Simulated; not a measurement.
`[CH3][Al]([OH])[AlH2]` + HI → `[AlH2][I]` + `[CH3][AlH][OH]` at 500 K and 1 bar (cleavage of the Al–Al bond).

Computed with an electronic-structure code on PBE0-D4/def2-TZVP structures; ΔE is electronic, products minus reactants. CBS: MP2 limit from def2 TZ/QZ plus the TZ coupled-cluster correction, frozen cores. def2 core potentials past Kr. For I outer-core shells are correlated without core-valence functions, which leaves a few kJ/mol of doubt a bond. Each species was taken in one conformer, which may not be the lowest.

```
                species  CCSD(T)/CBS energy (Eh)  H − E (kJ/mol)  S (J/(mol·K))
`[CH3][Al]([OH])[AlH2]`               -600.90874           216.2          450.8
                     HI               -298.03592            28.6          221.6
            `[AlH2][I]`               -540.69638            60.3          303.0
       `[CH3][AlH][OH]`               -358.31021           183.4          355.5
```

H − E and S are ideal-gas, rigid-rotor, harmonic terms from PBE0-D4/def2-TZVP, for one conformer and one mirror image of each species. 1 Eh = 2625.50 kJ/mol, R = 8.31446 J/(mol·K).

**Question.** By hand: ΔE, ΔH, ΔS and ΔG.

**Answer.** ΔE = (-540.69638) + (-358.31021) − (-600.90874) − (-298.03592) = -0.06193 Eh = -162.6 kJ/mol. Δ(H − E) = 60.3 + 183.4 − 216.2 − 28.6 = -1.1, so ΔH = -163.7 kJ/mol. ΔS = 303.0 + 355.5 − 450.8 − 221.6 = -13.9 J/(mol·K). ΔG = -163.7 − 500 × (-13.9)/1000 = -156.8 kJ/mol.

**Question.** By hand: the equilibrium constant, and the temperature at which ΔG would vanish if ΔH and ΔS stayed fixed.

**Answer.** log₁₀ K = −ΔG/(RT ln 10) = 16.4. ΔG = 0 at ΔH/ΔS = 11777 K, far beyond where these terms or the molecules hold.

The number of gas molecules stays the same, so ΔS is small and ΔH decides. A doubt of 5 kJ/mol in ΔE shifts log₁₀ K by 0.5 here. Other conformers and mirror images would add mixing entropy, several J/(mol·K) or more a flexible species. Modes under 60 cm⁻¹, often nearly free rotors, make the harmonic entropy too high. These are equilibria of isolated gas molecules and say nothing of rates. Largest T1 diagnostic: 0.012 (customary marks: 0.02 for closed shells, 0.045 for open ones).

Wall times of runs on species here (2 to 10 atoms): PBE0-D4/def2-TZVP relaxation (4 runs), 2 s to 3.6 min each; PBE0-D4/def2-TZVP vibrational analysis (4 runs), 3.6 s to 2.6 min each. They ran on 2 to 4 threads of Arm Neoverse V1 or Arm Neoverse V2 (where recorded). Some hosts were shared, and the program was a development build.
